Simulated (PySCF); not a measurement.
Br$_{2}$Zn, charge +2, triplet, at a GFN2-xTB geometry of the parent state (such geometries of metal compounds can be far from the true shape) (a state made from the parent by changing its charge; the spin is typed, not shown lowest).

Input for PySCF:
```python
from pyscf import gto, scf, dft

mol = gto.M(
    atom='''
Zn   -0.65103938   -0.87546759   -1.10303552
Br    0.14629806    1.61838306   -0.43563739
Br    0.41173569   -0.86798227    1.38109641
''',
    basis='def2-sv(p)',
    charge=2,
    spin=2,
    verbose=4,
)

mf = dft.UKS(mol)
mf.xc = 'm062x'
mf.kernel()
```

Q: Give the total energy at the level M062X/def2-SV(P) (PySCF).

A: -6926.0033 Eh

Q: Estimate the Mulliken (on the basis functions themselves) charges in atom order that M062X/def2-SV(P) returns for this input.

A: Zn1 1.25, Br2 0.37, Br3 0.37

Q: What is the computed number of basis functions (M062X/def2-SV(P))?

A: 88

Q: What is the computed HOMO energy (M062X/def2-SV(P))?

A: -20.05 eV

Q: What is the computed <S^2> (M062X/def2-SV(P))?

A: 2.015

These values belong to the state on which the SCF converged, which isn't shown to be the lowest.
